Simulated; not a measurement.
Values are calculated unless marked as measured or tabulated.
Initial-state core-level shifts of the astatine ion At2+ when its valence configuration changes from [Hg] 6p3. Code: a radial shooting solver on a logarithmic mesh with Libxc functionals. Model: non-relativistic Kohn-Sham, PBE, spin-polarised, spherical densities, point nucleus; open shells are filled with parallel spins first (spin-orbit coupling, left out, can overturn this in heavy ions); relativity is left out, which matters for an element this heavy. Shifts are changes of the shell-averaged eigenvalues in eV (positive: less bound); the change of the density at the nucleus, which sets a Mossbauer isomer shift, is in e/bohr^3, on a base of 4.42e+05.

valence                          2s       3s       3p       5s  density at nucleus
[Xe] 4f13 5d10 6s2 6p4      -27.285  -29.109  -29.086  -10.522              +47.72
[Xe] 4f14 5d10 6s1 6p4       -1.095   -1.110   -1.110   -1.079              -44.17
[Xe] 4f14 5d9 6s2 6p4        -8.061   -7.849   -7.860   -6.510              +13.58
[Xe] 4f13.5 5d10 6s2 6p3.5  -13.546  -14.460  -14.447   -5.261              +23.65
[Xe] 4f14 5d10 6p5           -2.305   -2.333   -2.331   -2.258              -88.46
[Xe] 4f14 5d8 6s2 6p5       -16.157  -15.706  -15.729  -12.877              +27.59
[Xe] 4f12 5d10 6s2 6p5      -55.338  -58.970  -58.934  -21.044              +97.15
[Xe] 4f14 5d10 6s1.5 6p3.5   -0.549   -0.557   -0.556   -0.541              -22.01
[Xe] 4f13 5d10 6s1 6p5      -28.335  -30.175  -30.151  -11.552               -0.26

Timing: 10 timed runs behind this took 0.25 to 0.31 s of wall time each (median 0.27 s), on one thread (processor not recorded).
